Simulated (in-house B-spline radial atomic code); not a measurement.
Checks on a self-consistent run for the mendelevium ion Md⁶⁺, [Xe] 4f14 (5d3/2)4 (5d5/2)5 (5f5/2)6 (5f7/2)3 6s2 6p6 10s1. Computed with a radial B-spline atomic code at the basis-set limit: Dirac-Hartree-Fock, average of the jj configuration, Fermi nucleus of rms radius 5.89206 fm.

```json
{"orbital": "1s1/2", "q": "2", "ε (Eh)": "-5394.29733", "<1/r>": "146.357", "<r²>": "0.000198893", "small-component weight": "0.15893"}
{"orbital": "2s1/2", "q": "2", "ε (Eh)": "-1056.18529", "<1/r>": "37.8732", "<r²>": "0.00288004", "small-component weight": "0.038221"}
{"orbital": "2p1/2", "q": "2", "ε (Eh)": "-1021.26744", "<1/r>": "37.888", "<r²>": "0.00193998", "small-component weight": "0.038462"}
{"orbital": "2p3/2", "q": "4", "ε (Eh)": "-794.74118", "<1/r>": "25.4028", "<r²>": "0.00309205", "small-component weight": "0.031131"}
{"orbital": "3s1/2", "q": "2", "ε (Eh)": "-280.88721", "<1/r>": "13.609", "<r²>": "0.0187116", "small-component weight": "0.013304"}
{"orbital": "3p1/2", "q": "2", "ε (Eh)": "-264.88196", "<1/r>": "13.5227", "<r²>": "0.0166511", "small-component weight": "0.013281"}
{"orbital": "3p3/2", "q": "4", "ε (Eh)": "-210.93466", "<1/r>": "10.2173", "<r²>": "0.0226332", "small-component weight": "0.011138"}
{"orbital": "3d3/2", "q": "4", "ε (Eh)": "-186.30509", "<1/r>": "10.0982", "<r²>": "0.0168282", "small-component weight": "0.01099"}
{"orbital": "3d5/2", "q": "6", "ε (Eh)": "-176.04107", "<1/r>": "9.50241", "<r²>": "0.0183895", "small-component weight": "0.010486"}
{"orbital": "4s1/2", "q": "2", "ε (Eh)": "-80.16160", "<1/r>": "5.82408", "<r²>": "0.0851208", "small-component weight": "0.0049812"}
{"orbital": "4p1/2", "q": "2", "ε (Eh)": "-72.67966", "<1/r>": "5.71762", "<r²>": "0.0839284", "small-component weight": "0.0048863"}
{"orbital": "4p3/2", "q": "4", "ε (Eh)": "-57.78788", "<1/r>": "4.61594", "<r²>": "0.108585", "small-component weight": "0.0041105"}
{"orbital": "4d3/2", "q": "4", "ε (Eh)": "-46.05145", "<1/r>": "4.43665", "<r²>": "0.105599", "small-component weight": "0.0038775"}
{"orbital": "4d5/2", "q": "6", "ε (Eh)": "-43.37869", "<1/r>": "4.22208", "<r²>": "0.113338", "small-component weight": "0.0036818"}
{"orbital": "4f5/2", "q": "6", "ε (Eh)": "-27.95241", "<1/r>": "3.98267", "<r²>": "0.101554", "small-component weight": "0.0033278"}
{"orbital": "4f7/2", "q": "8", "ε (Eh)": "-27.15605", "<1/r>": "3.89885", "<r²>": "0.10531", "small-component weight": "0.0032416"}
{"orbital": "5s1/2", "q": "2", "ε (Eh)": "-22.25867", "<1/r>": "2.62956", "<r²>": "0.347835", "small-component weight": "0.0017108"}
{"orbital": "5p1/2", "q": "2", "ε (Eh)": "-19.13258", "<1/r>": "2.51576", "<r²>": "0.370758", "small-component weight": "0.0016052"}
{"orbital": "5p3/2", "q": "4", "ε (Eh)": "-15.08214", "<1/r>": "2.11319", "<r²>": "0.473093", "small-component weight": "0.0013302"}
{"orbital": "5d3/2", "q": "4", "ε (Eh)": "-10.50801", "<1/r>": "1.8972", "<r²>": "0.565017", "small-component weight": "0.0011103"}
{"orbital": "5d5/2", "q": "5", "ε (Eh)": "-9.67233", "<1/r>": "1.82338", "<r²>": "0.602683", "small-component weight": "0.0010555"}
{"orbital": "5f5/2", "q": "6", "ε (Eh)": "-4.43307", "<1/r>": "1.43186", "<r²>": "0.943007", "small-component weight": "0.00068525"}
{"orbital": "5f7/2", "q": "3", "ε (Eh)": "-4.22372", "<1/r>": "1.39436", "<r²>": "0.995432", "small-component weight": "0.00065606"}
{"orbital": "6s1/2", "q": "2", "ε (Eh)": "-6.29915", "<1/r>": "1.16788", "<r²>": "1.50752", "small-component weight": "0.00048192"}
{"orbital": "6p1/2", "q": "2", "ε (Eh)": "-5.15629", "<1/r>": "1.08897", "<r²>": "1.71878", "small-component weight": "0.00043308"}
{"orbital": "6p3/2", "q": "4", "ε (Eh)": "-4.25699", "<1/r>": "0.914621", "<r²>": "2.24981", "small-component weight": "0.0003291"}
{"orbital": "10s1/2", "q": "1", "ε (Eh)": "-0.60657", "<1/r>": "0.155979", "<r²>": "84.242", "small-component weight": "2.4178e-05"}
```

Electron-electron repulsion V_ee = 12238.2254 hartree.

**Question.** What total energy follows from the eigenvalues?

**Answer.** The eigenvalues count the repulsion twice, so E = Σqε - V_ee = -23538.803 - 12238.225 = -35777.029 hartree; the run printed -35777.029.

**Question.** Does the Dirac virial theorem hold?

**Answer.** For a point nucleus E = -2c²Σq·w, with w the small-component weight. Here Σq·w = 0.95095 and c = 137.0360, so the ratio E/(-2c²Σq·w) is 1.001726; the finite nucleus accounts for the departure from 1.

**Question.** What diamagnetic shielding (Lamb formula) and susceptibility (Langevin formula) do the radii give?

**Answer.** σ = (α²/3)Σq<1/r> = 934.652/(3·137.036²) = 16590 ppm, and χ = -0.79199×10⁻⁶·Σq<r²> = -95.54×10⁻⁶ cm³/mol with Σq<r²> = 120.63 bohr². Both are non-relativistic formulas without the paramagnetism of open shells; for so heavy an element the full relativistic shielding is larger by tens of per cent and can be twice as large.

Cost: the calculation behind this needed 1.8 s of wall time on one thread (processor not recorded).
